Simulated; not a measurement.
C2H7CdNO (`C[N](C)[Cd][OH]`) at its PBE0-D4/def2-TZVP geometry, where that method's forces vanish. The species carries charge 0 and has multiplicity 1. Cd: def2 effective core potential.

```xyz
12

C    -0.9444    0.5844    1.0852
N    -0.1392   -0.3056    0.2880
C     1.1444   -0.5454    0.8968
Cd   -0.2794   -0.2322   -1.7040
O    -0.5536   -0.4156   -3.6395
H    -1.0990    0.1549    2.0873
H    -0.4958    1.5819    1.2361
H    -1.9336    0.7284    0.6426
H     1.7537    0.3652    1.0333
H     1.7347   -1.2556    0.3119
H     1.0093   -0.9854    1.8972
H    -0.1971    0.3248   -4.1349
```

(1) What forces (eV/Å) does PBE-D4/def2-TZVPP give on these atoms in the Gaussian-basis code of the program? (An estimate is asked.)

## Answers

(1) The calculation gave: 
```
C1  -0.100  0.114 -0.016
N2  -0.142 -0.254 -0.050
C3   0.146 -0.019 -0.039
Cd4  0.075  0.136  0.010
O5  -0.279 -0.512 -0.022
H6  -0.020 -0.100  0.203
H7   0.084  0.216  0.050
H8  -0.192  0.033 -0.085
H9   0.142  0.185  0.045
H10  0.119 -0.135 -0.113
H11 -0.044 -0.087  0.205
H12  0.212  0.424 -0.189
```

Wall-clock times of runs on this molecule (12 atoms): PBE-D4/def2-TZVPP single point, 2.8 s; PBE0-D4/def2-TZVPP single point, 3.1 s; PBE0-D4/def2-TZVP relaxation, 19 s; PBE0-D4/def2-TZVP vibrational analysis, 2.7 min. They ran on 4 threads of Arm Neoverse V2. The hosts were shared with other jobs. The program was a development build.
